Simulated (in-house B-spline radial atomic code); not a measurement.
# Ionising U+ with different functionals

Computed with a radial B-spline atomic code at the basis-set limit: scalar-relativistic (spin-free X2C) Hamiltonian, Fermi nucleus of rms radius 5.8571 fm, spin-polarised at highest spin, spherical fractional occupations for the functionals, the average over the highest-spin determinants for Hartree-Fock. The ionisation energy is the difference of two self-consistent energies, [Rn] 5f3 7s2 → [Rn] 5f4, without Breit or QED terms; ε is the level of the shell that loses the electron (its least bound occupied spin orbital). The two configurations differ by more than the removed electron. There is no spin-orbit coupling in this Hamiltonian.

Hybrids are left out here: with spherical fractional occupations of an open shell their exact exchange keeps a self-interaction that integer-occupation calculations don't have.

| method | rung | ΔSCF (eV) | -ε(7s) (eV) |
| --- | --- | --- | --- |
| Hartree-Fock | Hartree-Fock | 11.55 | 11.22 |
| LDA VWN5 | LDA | 11.67 | 9.95 |
| LDA PW92 | LDA | 11.68 | 9.95 |
| LDA exchange-only | LDA | 11.09 | 8.93 |
| PBE | GGA | ? | ? |
| PBEsol | GGA | 11.24 | 9.76 |
| BLYP | GGA | 11.64 | 9.64 |
| RPBE | GGA | ? | ? |
| PW91 | GGA | 11.35 | 9.76 |
| BP86 | GGA | 11.48 | 9.90 |
| AM05 | GGA | 11.16 | 9.70 |
| OLYP | GGA | 10.58 | 9.37 |
| TPSS | meta-GGA | 10.87 | 9.62 |
| SCAN | meta-GGA | 10.90 | 9.69 |
| r2SCAN | meta-GGA | 10.69 | 9.70 |
| revTPSS | meta-GGA | 10.79 | 9.63 |

(1) What does RPBE give?

(2) What does PBE give?

(3) How do they compare with the NIST value?

## Answers

(1) ΔSCF 11.13 eV, and -ε(7s) = 9.61 eV.

(2) ΔSCF 11.30 eV, and -ε(7s) = 9.71 eV.

(3) NIST lists 11.6 eV ± 0.4 (measured, ground level to ground level). Errors run from -1.02 to +0.08 eV; BLYP is closest (+0.04 eV), though others lie within the uncertainty of it, and part of that can be cancellation, since the calculations leave out spin-orbit coupling, Breit-QED terms, multiplet and fine-structure energies. Hartree-Fock also lacks correlation.

Run times: 16 timed runs behind this took 0.39 to 0.77 s of wall time each (median 0.43 s), on one thread (processor not recorded).
